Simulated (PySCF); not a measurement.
C$_{2}$H$_{9}$AlO$_{3}$ (SMILES COC.[OH][AlH][OH]), singlet, geometry from GFN2-xTB (such geometries of metal compounds can be far from the true shape), atoms displaced at random by about 0.03 Å a coordinate; PySCF with B3LYP/STO-3G, gradient.

The PySCF input:
```python
from pyscf import gto, scf, dft

mol = gto.Mole()
mol.atom = '''
    Al   -0.26249560   -0.88710607    0.46308671
    H     0.64927842   -2.00652433    0.15379118
    O    -0.18337730   -0.25099019    2.08579484
    H     0.02218089   -0.04557907    2.93259461
    O    -1.70783169   -0.89267026   -0.27644793
    H    -2.63165648   -1.08899440   -0.70468084
    C     1.67851957    0.34365760   -1.43478429
    O     0.60298982    0.46583073   -0.54469179
    C     0.07715898    1.79767268   -0.50546917
    H     2.50340907    1.03444900   -1.07927347
    H     1.94470027   -0.68443117   -1.36380512
    H     1.43736975    0.65957673   -2.46039926
    H    -0.26209858    2.10792350   -1.52683606
    H     0.86331564    2.49257357   -0.14966141
    H    -0.74935931    1.84055472    0.14842711
'''
mol.basis = 'sto-3g'
mol.verbose = 4
mol.build()

mf = dft.RKS(mol)
mf.xc = 'b3lyp'
mf.grids.level = 5
mf.kernel()
g = mf.nuc_grad_method()
g.grid_response = False
grad = g.kernel()
```

The log (banner, timings and long lists left out):

```
PySCF version 2.14.0

[INPUT] verbose = 4
[INPUT] num. atoms = 15
[INPUT] num. electrons = 58
[INPUT] charge = 0
[INPUT] spin (= nelec alpha-beta = 2S) = 0
[INPUT] symmetry False subgroup None
[INPUT] Mole.unit = angstrom
[INPUT] Symbol           X                Y                Z      unit          X                Y                Z       unit  Magmom
[...]
nuclear repulsion = 332.376865099343
number of shells = 29
number of NR pGTOs = 129
number of NR cGTOs = 43
basis = sto-3g
ecp = {}

******** <class 'pyscf.dft.rks.RKS'> ********
method = RKS
initial guess = minao
damping factor = 0
level_shift factor = 0
DIIS = <class 'pyscf.scf.diis.CDIIS'>
diis_start_cycle = 1
diis_space = 8
diis_damp = 0
SCF conv_tol = 1e-09
SCF conv_tol_grad = None
SCF max_cycles = 50
direct_scf = True
direct_scf_tol = 1e-13
XC library pyscf.dft.libxc version 7.1.2
    S. Lehtola, C. Steigemann, M. J. T. Oliveira, and M. A. L. Marques,  SoftwareX 7, 1–5 (2018)
XC functionals = b3lyp
    P. J. Stephens, F. J. Devlin, C. F. Chabalowski, and M. J. Frisch,  J. Phys. Chem. 98, 11623 (1994)
radial grids:
    Treutler-Ahlrichs [JCP 102, 346 (1995); DOI:10.1063/1.469408] (M4) radial grids

becke partition: Becke, JCP 88, 2547 (1988); DOI:10.1063/1.454033
pruning grids: <function nwchem_prune>
grids dens level: 5
symmetrized grids: False
atomic radii adjust function: <function treutler_atomic_radii_adjust>
small_rho_cutoff = 0
Set gradient conv threshold to 3.16228e-05
Initial guess from minao.
tot grids = 469800
init E= -543.1944771088
[...]
cycle= 1 E= -542.397353310589  delta_E= 0.797  |g|= 0.89  |ddm|= 4.46
[...]
cycle= 2 E= -542.415504034797  delta_E= -0.0182  |g|= 0.904  |ddm|=  2.6
[...]
cycle= 3 E= -542.674722473339  delta_E= -0.259  |g|= 0.0674  |ddm|= 1.48
[...]
cycle= 4 E= -542.6762040264  delta_E= -0.00148  |g|= 0.0318  |ddm|= 0.158
[...]
cycle= 5 E= -542.676513389872  delta_E= -0.000309  |g|= 0.00602  |ddm|= 0.0502
[...]
cycle= 6 E= -542.676523817658  delta_E= -1.04e-05  |g|= 0.00128  |ddm|= 0.00857
[...]
cycle= 7 E= -542.676524337427  delta_E= -5.2e-07  |g|= 0.000149  |ddm|= 0.00198
[...]
cycle= 8 E= -542.676524346059  delta_E= -8.63e-09  |g|= 2.01e-05  |ddm|= 0.000316
[...]
cycle= 9 E= -542.676524346192  delta_E= -1.33e-10  |g|= 9.21e-06  |ddm|= 4.89e-05
[...]
Extra cycle  E= -542.676524346191  delta_E= 1.48e-12  |g|= 9.37e-06  |ddm|= 3.05e-05
converged SCF energy = -542.676524346191

******** <class 'pyscf.grad.rks.Gradients'> for <class 'pyscf.dft.rks.RKS'> ********
unit = Eh/Bohr
grid_response = False
--------------- RKS gradients ---------------
         x                y                z
0 Al     0.0049003280    -0.0032736333    -0.0790953431
1 H    -0.0091703560     0.0063633821     0.0038063003
2 O     0.0505297787     0.0430239244     0.2049717134
3 H    -0.0381296607    -0.0235756855    -0.1241958897
4 O     0.0392268982    -0.0068575514     0.0198452896
5 H    -0.0464689773    -0.0046817233    -0.0258621204
6 C    -0.0424140285    -0.0413907244     0.0089720552
7 O     0.0426435763     0.0080769779    -0.0312117969
8 C    -0.0238930695    -0.0303662146     0.0377902290
9 H     0.0034991141     0.0151209108     0.0065106703
10 H    -0.0179363056     0.0342452525     0.0053013477
11 H     0.0064422300     0.0034446054     0.0091487850
12 H    -0.0034521171    -0.0001481192    -0.0063519069
13 H    -0.0001678297    -0.0038876756     0.0008772577
14 H     0.0344061456     0.0039069769    -0.0304964146
----------------------------------------------
```
